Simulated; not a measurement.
Minus the highest occupied eigenvalue as an estimate of the ionisation energy, Ta40+ to Ta59+. The LB94 potential has the -1/r tail that LDA and GGA lack but no energy functional. All-electron calculation, scalar-relativistic Kohn-Sham, LB94 model potential, spin-polarised, spherical densities, finite nucleus; open shells are filled with parallel spins first (spin-orbit coupling, left out, can overturn this in heavy ions); Fermi nuclear charge, rms radius 5.3507 fm. Program: a radial shooting solver on a logarithmic mesh with Libxc functionals.

[
 {"species": "Ta40+", "configuration": "[Ar] 3d10 4s2 4p3", "HOMO": "4p up", "-e(HOMO) (eV)": "1946.1", "<r> (bohr)": "0.417", "IE, NIST (eV)": "1910", "kind": "theory"},
 {"species": "Ta41+", "configuration": "[Ar] 3d10 4s2 4p2", "HOMO": "4p up", "-e(HOMO) (eV)": "2001.9", "<r> (bohr)": "0.414", "IE, NIST (eV)": "2053", "kind": "theory"},
 {"species": "Ta42+", "configuration": "[Ar] 3d10 4s2 4p1", "HOMO": "4p up", "-e(HOMO) (eV)": "2058.2", "<r> (bohr)": "0.412", "IE, NIST (eV)": "2113", "kind": "theory"},
 {"species": "Ta43+", "configuration": "[Ar] 3d10 4s2", "HOMO": "4s", "-e(HOMO) (eV)": "2277.8", "<r> (bohr)": "0.399", "IE, NIST (eV)": "2254", "kind": "theory"},
 {"species": "Ta44+", "configuration": "[Ar] 3d10 4s1", "HOMO": "4s up", "-e(HOMO) (eV)": "2338.0", "<r> (bohr)": "0.397", "IE, NIST (eV)": "2315", "kind": "semi-emp."},
 {"species": "Ta45+", "configuration": "[Ar] 3d10", "HOMO": "3d", "-e(HOMO) (eV)": "3903.3", "<r> (bohr)": "0.180", "IE, NIST (eV)": "3899", "kind": "exp."},
 {"species": "Ta46+", "configuration": "[Ar] 3d9", "HOMO": "3d down", "-e(HOMO) (eV)": "4028.0", "<r> (bohr)": "0.178", "IE, NIST (eV)": "4014", "kind": "theory"},
 {"species": "Ta47+", "configuration": "[Ar] 3d8", "HOMO": "3d down", "-e(HOMO) (eV)": "4154.0", "<r> (bohr)": "0.177", "IE, NIST (eV)": "4143", "kind": "theory"},
 {"species": "Ta48+", "configuration": "[Ar] 3d7", "HOMO": "3d down", "-e(HOMO) (eV)": "4281.0", "<r> (bohr)": "0.176", "IE, NIST (eV)": "4278", "kind": "theory"},
 {"species": "Ta49+", "configuration": "[Ar] 3d6", "HOMO": "3d down", "-e(HOMO) (eV)": "4409.1", "<r> (bohr)": "0.174", "IE, NIST (eV)": "4410", "kind": "theory"},
 {"species": "Ta50+", "configuration": "[Ar] 3d5", "HOMO": "3d up", "-e(HOMO) (eV)": "4565.8", "<r> (bohr)": "0.173", "IE, NIST (eV)": "4537", "kind": "theory"},
 {"species": "Ta51+", "configuration": "[Ar] 3d4", "HOMO": "3d up", "-e(HOMO) (eV)": "4698.5", "<r> (bohr)": "0.171", "IE, NIST (eV)": "4745", "kind": "theory"},
 {"species": "Ta52+", "configuration": "[Ar] 3d3", "HOMO": "3d up", "-e(HOMO) (eV)": "4832.4", "<r> (bohr)": "0.170", "IE, NIST (eV)": "4877", "kind": "theory"},
 {"species": "Ta53+", "configuration": "[Ar] 3d2", "HOMO": "3d up", "-e(HOMO) (eV)": "4967.5", "<r> (bohr)": "0.169", "IE, NIST (eV)": "5024", "kind": "theory"},
 {"species": "Ta54+", "configuration": "[Ar] 3d1", "HOMO": "3d up", "-e(HOMO) (eV)": "5103.5", "<r> (bohr)": "0.167", "IE, NIST (eV)": "5159", "kind": "theory"},
 {"species": "Ta55+", "configuration": "[Ar]", "HOMO": "3p", "-e(HOMO) (eV)": "5629.6", "<r> (bohr)": "0.188", "IE, NIST (eV)": "5537", "kind": "theory"},
 {"species": "Ta56+", "configuration": "[Ne] 3s2 3p5", "HOMO": "3p down", "-e(HOMO) (eV)": "5751.6", "<r> (bohr)": "0.187", "IE, NIST (eV)": "5655", "kind": "theory"},
 {"species": "Ta57+", "configuration": "[Ne] 3s2 3p4", "HOMO": "3p down", "-e(HOMO) (eV)": "5874.1", "<r> (bohr)": "0.186", "IE, NIST (eV)": "5785", "kind": "theory"},
 {"species": "Ta58+", "configuration": "[Ne] 3s2 3p3", "HOMO": "3p up", "-e(HOMO) (eV)": "6016.2", "<r> (bohr)": "0.186", "IE, NIST (eV)": "5907", "kind": "theory"},
 {"species": "Ta59+", "configuration": "[Ne] 3s2 3p2", "HOMO": "3p up", "-e(HOMO) (eV)": "6141.0", "<r> (bohr)": "0.185", "IE, NIST (eV)": "6364", "kind": "theory"}
]

Reference values: NIST Atomic Spectra Database (exp. = measured, semi-emp. = semi-empirical, theory = theoretical value adopted there). Open shells are spherical and high-spin; term and fine-structure splittings are not resolved. Spin-orbit splitting is averaged out at the scalar-relativistic level.

Run times: 20 timed runs behind this took 0.08 to 0.14 s of wall time each (median 0.1 s), on one thread (processor not recorded).
